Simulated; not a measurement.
The input (input.yaml):

```yaml
crystal:
  periodic: [false, false, false]
  atoms:
    - { symbol: Ga, position_ang: [-0.011634, 0.63576, -0.461865] }
    - { symbol: Cl, position_ang: [-0.058696, 0.16867, 2.945961] }
    - { symbol: C, position_ang: [1.733261, 0.01699, -1.134124] }
    - { symbol: H, position_ang: [1.756414, -1.070092, -1.220405] }
    - { symbol: H, position_ang: [1.90205, 0.43408, -2.130681] }
    - { symbol: H, position_ang: [2.548761, 0.342827, -0.487537] }
    - { symbol: Cl, position_ang: [-1.807796, -0.399899, -1.111216] }
    - { symbol: H, position_ang: [-0.302039, 1.867585, 0.469883] }
    - { symbol: H, position_ang: [-0.311622, 1.260179, 2.237583] }
basis:
  gaussian: { orbitals: def2-SVP }
hamiltonian:
  xc: hf
relax:
  f_tol: 0.03
  max_steps: 50
output:
  orbitals: {}
```

Command:

```bash
$ dft run input.yaml --threads 2 --pin off --max-ram 3072MiB --backend cpu --events-out ev --progress --plain --runs-dir out
```

Hardware: 2 threads of Intel(R) Xeon(R) 6975P-C (Granite Rapids) (shared host).

**Question.** Roughly how long does this run take, and how much memory?

**Answer.** 45 s, with a peak of 0.26 GiB, for 39 ionic steps.
